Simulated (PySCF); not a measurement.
**XPS shifts beside NMR shieldings**

Species: Si(vinyl)3(NMeEt), C9H17NSi.
Structure used (PBE0-D3(BJ)/def2-SVP), in Å, numbered top down from 1:
```
atom  x, y, z in Å
Si1    0.4868    0.2131    0.0705
C2     0.4613    0.2386    1.9426
C3     1.5664    0.3638    2.6870
H4    -0.5036    0.1945    2.4670
H5     2.5611    0.4306    2.2311
H6     1.5330    0.4091    3.7818
C7     2.2480    0.1506   -0.5668
C8     2.8832    1.1980   -1.1061
H9     2.7907   -0.8015   -0.4823
H10    2.3891    2.1707   -1.2154
H11    3.9198    1.1375   -1.4587
C12   -0.3123    1.7957   -0.5567
C13   -0.5494    2.8703    0.2056
H14   -0.6153    1.8415   -1.6128
H15   -0.2702    2.8911    1.2660
H16   -1.0287    3.7764   -0.1843
N17   -0.3395   -1.2154   -0.4943
C18   -0.3410   -1.5029   -1.9074
C19   -1.3718   -1.8783    0.2738
C20   -2.7725   -1.2984    0.1074
H21   -0.2746   -2.5924   -2.0882
H22   -1.2411   -1.1368   -2.4413
H23    0.5334   -1.0396   -2.3923
H24   -1.3808   -2.9501   -0.0041
H25   -1.0907   -1.8517    1.3392
H26   -3.5090   -1.8659    0.6978
H27   -2.8028   -0.2482    0.4394
H28   -3.0992   -1.3234   -0.9437
```

Binding energies: PySCF 2.14.0, delta-SCF UKS SCAN, pcX-2 on the ionised atom, pcseg-1 elsewhere, spin-free X2C. Shieldings: GIAO B3LYP/pcSseg-1, non-relativistic, same geometry.

```tsv
atom	isotropic shielding (ppm)
C2	36.8
C3	33.5
C18	143.2
C19	129.9
C20	164.1
```

Q: What are the C 1s binding energies of these atoms?

A: 
| atom | environment | C 1s (eV) | isotropic shielding (ppm) |
| --- | --- | --- | --- |
| C2 | carbon bonded to C, Si and H | 289.73 | 36.8 |
| C3 | carbon bonded to C and 2 H | 290.17 | 33.5 |
| C20 | carbon bonded to C and 3 H | 290.21 | 164.1 |
| C19 | carbon bonded to C, N and 2 H | 291.04 | 129.9 |
| C18 | carbon bonded to N and 3 H | 291.06 | 143.2 |

By binding energy: C2 < C3 ≈ C20 < C19 ≈ C18. By shielding: C3 < C2 < C19 < C18 < C20.

Of atoms equivalent by bonding only the ionised one is listed; its partners' own values can differ in this conformer. Spin contamination (⟨S²⟩ against 0.75 for a pure doublet) is marked for C 1s of C3/C8/C13 (0.86), which makes this value less certain. Isolated species at its PBE0-D3(BJ)/def2-SVP geometry (one conformer only).

Run times: of two timed runs behind this (inputs of 28 atoms), the shorter took 24 s of wall time and the longer 88 s, on 2 threads of AMD EPYC 9R45. For example: B3LYP/pcSseg-1 NMR shielding, 24 s. The hosts were shared, so the times are rough.
